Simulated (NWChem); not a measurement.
|  | SMILES | formula | geometry optimised at |
|---|---|---|---|
| A | [S]=[Ti]([Cl])[OH] | TiHSOCl | PBE0/def2-SVP |
| B | O[SiH2][AsH2] | SiAsH5O | PBE0/def2-SVP |
| C | O=C=N[SiH3] | CH3NOSi | PBE-D3(BJ)/def2-SVP |
| D | [OH][Bi]([F])[F] | BiHOF2 | PBE-D3(BJ)/def2-SVP |

Task: Rank by static isotropic polarisability, lowest first, as NWChem gives it at Hartree-Fock/def2-SVPD; def2 core potentials past Kr. Flexible species stand in one conformer each, which need not be the lowest.

Result: D (41.3 bohr³), C (46.4 bohr³), B (62.4 bohr³), A (68.0 bohr³)
